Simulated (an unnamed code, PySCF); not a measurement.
Input for PySCF:
```python
from pyscf import gto, scf, dft

mol = gto.Mole()
mol.atom = '''
    F     1.091700   -0.611800   -0.382800
    C     0.001200    0.004600    0.058400
    F    -1.060500   -0.691700   -0.331000
    F    -0.056900    1.206900   -0.502900
    H     0.024500    0.092000    1.158400
'''
mol.basis = 'cc-pvdz'
mol.charge = 0
mol.spin = 2
mol.verbose = 4
mol.build()

mf = dft.UKS(mol)
mf.xc = 'b97m_v'
mf.grids.atom_grid = (99, 590)
mf.grids.prune = None
mf.kernel()
```

Give the equivalent unnamed-code input.

Several could match; the one computed here: 
Unnamed-code input:
```yaml
crystal:
  periodic: [false, false, false]
  atoms:
    - {symbol: F, position_ang: [1.09170000, -0.61180000, -0.38280000]}
    - {symbol: C, position_ang: [0.00120000, 0.00460000, 0.05840000]}
    - {symbol: F, position_ang: [-1.06050000, -0.69170000, -0.33100000]}
    - {symbol: F, position_ang: [-0.05690000, 1.20690000, -0.50290000]}
    - {symbol: H, position_ang: [0.02450000, 0.09200000, 1.15840000]}
basis:
  gaussian:
    orbitals: cc-pVDZ
hamiltonian:
  xc: {name: B97M-V}
magnetization: {spin_polarized: true, initial_magnetization: 2}
accuracy: high
```

Both were run: PySCF gave -337.742967 Eh and the unnamed code -337.742968 Eh, 0.000 mEh apart.
